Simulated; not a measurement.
Reactions of C2HCl2Ga, SMILES `C#[C][Ga]([Cl])[Cl]`.

Computed with an electronic-structure code on PBE0-D4/def2-TZVP structures; ΔE is electronic, products minus reactants. CBS: MP2 limit from def2 TZ/QZ plus the TZ coupled-cluster correction, frozen cores. This one scheme is used for every species. Functionals use def2-TZVPP. For Ga outer-core shells are correlated without core-valence functions, which leaves a few kJ/mol of doubt a bond. Scalar relativity is left out up to krypton. Each species was taken in one conformer, which may not be the lowest.

```json
{"reaction": "`C#[C][Ga]([Cl])[Cl]` + CH₃SH → `C[S][Ga]([Cl])[Cl]` + `C#C`", "RPA@PBE/def2-TZVPP (kcal/mol)": "-10.6", "ωB97X-V (kcal/mol)": "-12.8"}
{"reaction": "`C#[C][Ga]([Cl])[Cl]` + `N=C=O` → `O=C=[N][Ga]([Cl])[Cl]` + `C#C`", "RPA@PBE/def2-TZVPP (kcal/mol)": "-7.8", "ωB97X-V (kcal/mol)": "-8.9"}
{"reaction": "`C#[C][Ga]([Cl])[Cl]` + H₂S → `C#CS` + `[Cl][GaH][Cl]`", "RPA@PBE/def2-TZVPP (kcal/mol)": "19.8", "ωB97X-V (kcal/mol)": "16.3"}
{"reaction": "`C#[C][Ga]([Cl])[Cl]` + `N[SiH3]` → `C#CN[SiH3]` + `[Cl][GaH][Cl]`", "RPA@PBE/def2-TZVPP (kcal/mol)": "21.4", "ωB97X-V (kcal/mol)": "17.0"}
{"reaction": "`C#[C][Ga]([Cl])[Cl]` + `O[SiH3]` → `[SiH3][O][Ga]([Cl])[Cl]` + `C#C`", "RPA@PBE/def2-TZVPP (kcal/mol)": "-7.3", "ωB97X-V (kcal/mol)": "-8.1"}
```

(1) Give the CCSD(T)/CBS values in the same order. (An estimate is asked.)

Largest T1 diagnostic: 0.018, for `N=C=O`.

Results:

(1) The calculation gave: -13.4, -8.7, 18.5, 20.7, -7.6 kcal/mol.

Wall times of runs on species here (3 to 9 atoms): PBE0-D4/def2-TZVPP single point (13 runs), 0.25 to 5.5 s each; wB97X-V/def2-TZVPP single point (13 runs), 0.45 to 12 s each; PBE0-D4/def2-TZVP relaxation (13 runs), 0.6 to 62 s each; PBE0-D4/def2-TZVP vibrational analysis (13 runs), 2.9 s to 3 min each. They ran on 2 to 4 threads of various AMD EPYC, Arm Neoverse and Intel Xeon processors (where recorded). Some hosts were shared, and the program was a development build.
